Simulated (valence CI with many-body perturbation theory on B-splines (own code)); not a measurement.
## Mt LXVIII: calculated level list

Computed by relativistic CI+MBPT: six valence electrons over a frozen Dirac-Fock core [Kr], radial functions for each j: 7 s, 7 p, 8 d, 6 f, 4 g, 1 h, with the one-electron correlation potential Σ1, the two-electron term Σ2, the three-electron term Σ3, Breit, model QED; selected CI, second order for the rest, scaled by the run's own slope (own B-spline code, finite nucleus).

No measured spectrum was set against this ion. As an estimate, large intervals hold to a few tenths of a per cent, small ones and those within an open d or f shell to about a per cent. Among the levels kept, up to 480 cm⁻¹ of a level comes from second order outside the variational space, and about a tenth of that is noise between levels of different J, which matters for small intervals. The list stops below the first excitations out of the core. Only levels of the ground parity were solved; by the run's estimate the other parity begins above the list, which can be wrong where configurations are misplaced.

Levels 1 to 15 of 15, with energies above the lowest level, (4d3/2^4 4d5/2^2) J=4. "Leading %" is the weight of the configuration and term that name the level; weights of strongly mixed levels are sums over their largest components and can fall short, and the name can then belong to a minority configuration. In the jj column 3d3/2^4 stands for four electrons in 3d with j = 3/2. Lifetimes count E1, E2, E3, M1 and M2 decay at the calculated energies, and are blank where another channel may lead or the interval is too uncertain; long ones can be off by a factor of two.

```csv
No.,Configuration,Term,J,E (eV),Leading %,Lifetime,Leading jj
1,4d⁶,³F,4,0.00,43,,4d3/2^4 4d5/2^2 (99 %)
2,4d⁶,³P,2,5.33,35,64.4 s,4d3/2^4 4d5/2^2 (99 %)
3,4d⁶,³P,0,19.03,60,147 ms,4d3/2^4 4d5/2^2 (99 %)
4,4d⁶,⁵D,3,130.48,52,35.3 ns,4d3/2^3 4d5/2^3 (99 %)
5,4d⁶,⁵D,4,130.68,47,40.9 ns,4d3/2^3 4d5/2^3 (99 %)
6,4d⁶,⁵D,1,133.83,39,30.0 ns,4d3/2^3 4d5/2^3 (99 %)
7,4d⁶,³G,5,136.28,63,187 ns,4d3/2^3 4d5/2^3 (100 %)
8,4d⁶,³H,6,136.63,62,170 μs,4d3/2^3 4d5/2^3 (100 %)
9,4d⁶,³F,2,140.95,46,65.9 ns,4d3/2^3 4d5/2^3 (99 %)
10,4d⁶,³D,3,142.16,35,118 ns,4d3/2^3 4d5/2^3 (99 %)
11,4d⁶,³P,0,147.07,51,,4d3/2^3 4d5/2^3 (98 %)
12,4d⁶,³P,1,151.51,76,82.7 ns,4d3/2^3 4d5/2^3 (99 %)
13,4d⁶,¹G,4,151.87,51,2.95 μs,4d3/2^3 4d5/2^3 (99 %)
14,4d⁶,³F,3,152.41,59,188 ns,4d3/2^3 4d5/2^3 (99 %)
15,4d⁶,¹D,2,152.79,32,576 ns,4d3/2^3 4d5/2^3 (99 %)
```

The ionisation energy to 4d⁵ ²D5/2 of the next ion comes out as 4835.3 eV (NIST: 4830 ± 40 eV (theoretical)). All 15 levels together are meant to be complete up to 244.71 eV.

Run time: the calculation behind this took 17 min (wall time) on one thread of Intel Xeon at 2.3 GHz. The host was shared with other jobs.
